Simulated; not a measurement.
Results of a calculation; reference values are marked as such.
Au2+, configuration [Kr] 4d10 4f14 5s1.5 5p6 5d9 6p0.5 (fractional occupations, a model configuration). Level of theory: Dirac Kohn-Sham, SOGGA, spin-unpolarised, spherical densities, point nucleus; open shells fill j = l - 1/2 first (a radial shooting solver on a logarithmic mesh with Libxc functionals).

Unscreened Slater integrals over Kohn-Sham orbitals (eV). Large and small components are both included. Empty in this configuration: 6s1/2.

| integral | value |
|---|---|
| F0(6p1/2,6p1/2) | 8.6066 |
| F0(6p1/2,5d5/2) | 10.417 |
| G3(6p1/2,5d5/2) | 1.5635 |
| F0(6p1/2,5d3/2) | 10.471 |
| G1(6p1/2,5d3/2) | 1.8214 |
| F0(6p1/2,5p3/2) | 10.812 |
| G2(6p1/2,5p3/2) | 0.63041 |
| F0(6p1/2,6s1/2) | 9.3109 |
| G1(6p1/2,6s1/2) | 6.1592 |
| F0(5d5/2,5d5/2) | 16.616 |
| F2(5d5/2,5d5/2) | 8.6170 |
| F4(5d5/2,5d5/2) | 5.7079 |
| F0(5d5/2,5d3/2) | 16.895 |
| F2(5d5/2,5d3/2) | 8.7588 |
| G2(5d5/2,5d3/2) | 8.7467 |
| G4(5d5/2,5d3/2) | 5.7978 |
| F0(5d5/2,5p3/2) | 18.850 |
| F2(5d5/2,5p3/2) | 9.3810 |
| G1(5d5/2,5p3/2) | 11.384 |
| G3(5d5/2,5p3/2) | 7.0451 |
| F0(5d5/2,6s1/2) | 12.031 |
| G2(5d5/2,6s1/2) | 2.9684 |
| F0(5d3/2,5d3/2) | 17.191 |
| F2(5d3/2,5d3/2) | 8.9243 |
| F0(5d3/2,5p3/2) | 19.277 |
| F2(5d3/2,5p3/2) | 9.7314 |
| G1(5d3/2,5p3/2) | 12.001 |
| G3(5d3/2,5p3/2) | 7.4296 |
| F0(5d3/2,6s1/2) | 12.116 |
| G2(5d3/2,6s1/2) | 2.7405 |
| F0(5p3/2,5p3/2) | 22.437 |
| F2(5p3/2,5p3/2) | 12.085 |
| F0(5p3/2,6s1/2) | 12.657 |
| G1(5p3/2,6s1/2) | 1.0877 |
| F0(6s1/2,6s1/2) | 10.290 |

Timing: the run behind this needed 0.24 s on one thread (processor not recorded).
